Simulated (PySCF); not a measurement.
Shifts of the heteroatoms

Bonds (- single, = double, # triple, : aromatic): C1-Si2 1.903 Å, Si2-Si3 2.320 Å, Si2-C4 1.878 Å, C4#N5 1.146 Å, Si2-O6 1.712 Å, O6-C7 1.295 Å, C7=O8 1.200 Å. C1 carries H9, H10, H11; Si3 carries H12, H13, H14; C7 carries H15. Stereochemistry as in C[Si@]([SiH3])(C#N)OC=O.

In vacuum, one conformer, fast rotation and ring inversion assumed for equivalent nuclei, no relativistic terms. GIAO PBE0/pcSseg-1 shieldings; coordinates at the GFN2-xTB level; PySCF.

Question: What are the ²⁹Si shifts?

Answer: 
```tsv
atoms	environment	σ (ppm)	δ (ppm)
Si2	silicon bonded to 2 C, O, Si	359.9	-15.9
Si3	silicon bonded to Si, 3 H	462.1	-99.9
```

Shieldings were converted by a linear fit to measured shifts: ²⁹Si: δ = 279.94 − 0.822σ (rms 8.9 ppm, 72 shifts, 25.8 ppm with the 6 outliers that the fit left out vs TMS, solution or neat liquid). Occasional misses reach two or three times the rms, and more in compound classes unlike the fitted ones.

On a 300 MHz spectrometer ²⁹Si resonates near 59.6 MHz, so 1 ppm is 59.6 Hz.

Question: Predict the ¹⁵N NMR data.

Answer: 
| atoms | environment | σ (ppm) | δ (ppm) |
| --- | --- | --- | --- |
| N5 | nitrile nitrogen | -95.1 | -60.5 |

Shieldings were converted by a linear fit to measured shifts: ¹⁵N: δ = -148.07 − 0.921σ (rms 6.3 ppm, 71 shifts vs CH3NO2, solution or neat liquid). A few per cent of atoms miss by over 2 rms, more outside the fitted compound classes.

On a 600 MHz spectrometer ¹⁵N resonates near 60.8 MHz, so 1 ppm is 60.8 Hz.

Question: Predict the ¹⁷O NMR data.

Answer: 
```csv
atoms,environment,σ (ppm),δ (ppm)
O8,carbonyl oxygen,-107.9,365.0
O6,"oxygen bonded to C, Si",119.9,157.5
```

Shieldings were converted by a linear fit to measured shifts: ¹⁷O (scatter 10.7 ppm rms, 12.2 ppm with the 3 outliers that the fit left out vs liquid water, solution or neat liquid). A few per cent of atoms miss by over 2 rms, more outside the fitted compound classes.

On a 500 MHz spectrometer ¹⁷O resonates near 67.8 MHz, so 1 ppm is 67.8 Hz.

The PBE0/pcSseg-1 NMR shielding run behind this (15 atoms in its input) took 54 s of wall time on one thread of Arm Neoverse N1, with a peak memory of 0.83 GiB. The host was shared, so the time is rough.
